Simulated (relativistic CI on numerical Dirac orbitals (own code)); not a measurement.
Fr46+: sensitivity of the levels to the model

Base calculation: Dirac-Coulomb-Breit CI, KLI orbitals optimised for each configuration, QED by a radiative potential, unscaled Slater integrals.

Configuration list (outside the closed core [Ar] 3d10): 4s2 4p6 4d5, 4s2 4p6 4d4 4f, 4s2 4p5 4d6, 4s 4p6 4d5 4f, 4p6 4d7, 4p5 4d8, 4s2 4p6 4d3 5s2, 4s2 4p6 4d2 4f 5s2, 4s 4p6 4d3 4f 5s2. Double excitations out of closed p, d and f shells are left out; levels of such configurations are missing from the list, as are those of other unlisted configurations, and high levels can miss mixing partners.

Variants: (1) QED terms removed; (2) only the first 3 configurations. Shifts of the energy above 4s2 4p6 4d5 2D_5/2, in cm⁻¹, for the lowest level and the first level of each name with at least 55 % of one term (blank where a level changes its place among those of its configuration and J or its character, or is not in the variant):

```json
{"Level": "4s2 4p6 4d5 2D_5/2", "Base": "0", "Δ(1)": "0", "Δ(2)": "0"}
{"Level": "4s2 4p6 4d5 2D_3/2", "Base": "471689", "Δ(1)": "-829", "Δ(2)": "+538"}
{"Level": "4s2 4p6 4d5 4G_9/2", "Base": "668349", "Δ(1)": "-1580", "Δ(2)": "-583"}
{"Level": "4s2 4p6 4d5 4D_1/2", "Base": "684966", "Δ(1)": "-1589", "Δ(2)": "-568"}
{"Level": "4s2 4p6 4d5 2I_13/2", "Base": "685688", "Δ(1)": "-1585", "Δ(2)": "-596"}
{"Level": "4s2 4p6 4d5 2G_7/2", "Base": "732380", "Δ(1)": "-1585", "Δ(2)": "-595"}
{"Level": "4s2 4p6 4d5 4F_5/2", "Base": "736689", "Δ(1)": "-1582", "Δ(2)": "+96"}
{"Level": "4s2 4p6 4d5 2P_3/2", "Base": "863959", "Δ(1)": "-1577", "Δ(2)": "+169"}
{"Level": "4s2 4p5 4d6 4H°_13/2", "Base": "2330489", "Δ(1)": "+2270", "Δ(2)": "+7144"}
```

At this charge energies of transitions that change n are usually good to better than 1 %, and those within a shell (Δn = 0) to a few per cent.

Ionisation energy from the two ground configurations alone: base 2449.61 eV. The NIST ASD value (theoretical) is 2450 eV.

LS names give the leading component of a level, which can be under half, so a name can repeat, a term be missing and a line seem to break the LS rules.

Cost: 3 timed runs behind this took 0.48 to 1.8 s of wall time each, on one thread of Intel Xeon Platinum 8259CL (Skylake/Cascade Lake). The hosts were shared with other jobs.
